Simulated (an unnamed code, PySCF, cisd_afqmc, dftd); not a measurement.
Species: C2H2Cl2, charge 0, singlet. C2H2Cl2 (SMILES C(=C/Cl)/Cl).
B3LYP-D3(BJ)/def2-TZVP minimum from the unnamed code:
```
C
C 1 1.3247
H 1 1.0801 2 120.58
H 2 1.0801 1 120.58 3 0.00
Cl 2 1.7206 4 114.38 1 180.00
Cl 1 1.7206 3 114.38 2 180.00
```
Charge 0, spin multiplicity 1.

Wanted: enthalpy of formation at 298 K (by atomisation, with ideal-gas terms from PySCF's Hessian at B3LYP-D3(BJ)/def2-TZVP and the atoms' measured values of the G2/97 table; no spin-orbit terms), in kcal/mol. Radicals and triplets start from unrestricted determinants; spin-orbit coupling is neglected. Cores are frozen in correlated methods. Rows without X2C or -DK are non-relativistic. The Monte Carlo rows (phaseless AFQMC, CISD trial, step 0.005/hartree) carry one-sigma bars that omit the constraint's bias. Outlying blocks are dropped, and bars are widened where a walk drifts. Over all cases where full CI ran beside it in this data, AFQMC minus full CI had a median of +0.1 mEh and passed +0.4 mEh in a tenth of the cases. CBS(X,Y): correlation extrapolated as X^-3, Hartree-Fock from the larger set. A bracket is a step between two methods taken in the basis named. The functionals are non-relativistic, so their misses hold any scalar relativity. '+ core + X2C': CCSD(T) terms for core correlation (cc-pwCVTZ, 1s frozen past Ne) and scalar relativity (cc-pVTZ-DK). Where a partner has so few electrons that a lower coupled-cluster level is exact, that level stands in.

Measured: 1.1 kcal/mol, 4.6 kJ/mol (CRC Handbook, as tabulated in the package chemicals); atomic spin-orbit terms, which the calculations lack, would raise the computed values.

```csv
level,program,enthalpy of formation at 298 K (kcal/mol),error against that value
PBE-D4/def2-TZVPD,unnamed code + dftd4,-24.1,-25.2
B3LYP-D4/def2-TZVPD,unnamed code + dftd4,1.8,0.7
B3LYP/def2-TZVPD,unnamed code,7.1,6.0
CAM-B3LYP/def2-TZVPD,unnamed code,4.7,3.6
wB97M-V/def2-TZVPD,unnamed code,-2.9,-4.0
MP2/cc-pV(D+d)Z,unnamed code,29.2,28.1
"MP2/CBS(cc-pV(T+d)Z,cc-pV(Q+d)Z)",unnamed code,-17.4,-18.5
CCSDT(Q)/cc-pV(D+d)Z,unnamed code,43.7,42.6
AFQMC/CISD/cc-pV(T+d)Z,cisd_afqmc,15.2 ± 0.3,14.1
"CCSD(T)/CBS(cc-pV(T+d)Z,cc-pV(Q+d)Z) + [AFQMC/CISD - CCSD(T)]/cc-pV(T+d)Z + core + X2C",unnamed code + cisd_afqmc,-3.3 ± 0.3,-4.4
"CCSD(T)/CBS(cc-pV(T+d)Z,cc-pV(Q+d)Z) + [CCSDT(Q) - CCSD(T)]/cc-pV(D+d)Z + core + X2C",unnamed code,-2.4,-3.5
```

The highest level lies far from the tabulated value, which was not checked at its source: another state or conformer, missing terms or a fault of the table are possible.
